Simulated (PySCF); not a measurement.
hydrogen bromide (BrH), SMILES Br. Heavy atoms are numbered as in [BrH:1]. Hydrogens are named by the atom that carries them.

The structure is a stationary point at PBE0-D3(BJ)/def2-TZVPD.

The numbers are results of CAM-B3LYP/def2-TZVPD in PySCF, not measurements.

Mulliken values depend strongly on the basis, most of all with diffuse functions as here. ESP charges are fitted to the potential on shells at 1.4 to 2.0 van der Waals radii. Atomic charges (e), one atom of each kind:

```csv
atom,IAO,Mulliken,ESP fit,meta-Löwdin
Br1 (BrH),-0.15,-0.19,…,-0.17
H on Br1,0.15,0.19,…,0.17
```

Q: What belongs in the gaps? (An estimate is asked for; the answer gives what the named calculation found.)

A: 
- Br1 (BrH), ESP fit: -0.18
- H on Br1, ESP fit: 0.18
